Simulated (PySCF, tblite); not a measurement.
Compound: C2H10GeO3Si.
SMILES: `CO[SiH2]OC[O][GeH3]`

Jobs on this species (17 atoms, 92 electrons) with PySCF (density fitting). Hardware of each: Arm Neoverse V1, one thread, on a shared host. The host was shared with other jobs, so the times are rough.

Task: Rank these jobs by wall time, shortest first.
A. B3LYP/pcSseg-1; shieldings; 200 basis functions
B. wB97X-D/def2-SVPD; 10 singlets by full TDDFT, 4 Tamm–Dancoff triplets, polarisability, ΔSCF ions, density and orbital grids written; 251 basis functions
D. PBE0-D3(BJ)/def2-SVP, grid level 1; geometry optimisation from a GFN2-xTB start shaken at random; 170 basis functions

Result: A (34 s), B (7.8 min), D (13 min).

All jobs:

| level and settings | work | basis functions | SCF cycles | wall time |
| --- | --- | --- | --- | --- |
| B3LYP/pcSseg-1 | shieldings | 200 | 12 | 34 s |
| PBE0/pcSseg-1 | shieldings, charges and field gradients, density and orbital grids written | 200 | 12 | 48 s |
| wB97X-D/def2-SVPD | 10 singlets by full TDDFT, 4 Tamm–Dancoff triplets, polarisability, ΔSCF ions, density and orbital grids written | 251 | 12 | 7.8 min |
| PBE0-D3(BJ)/def2-SVP, grid level 1 | geometry optimisation from a GFN2-xTB start shaken at random | 170 | 307 | 13 min |
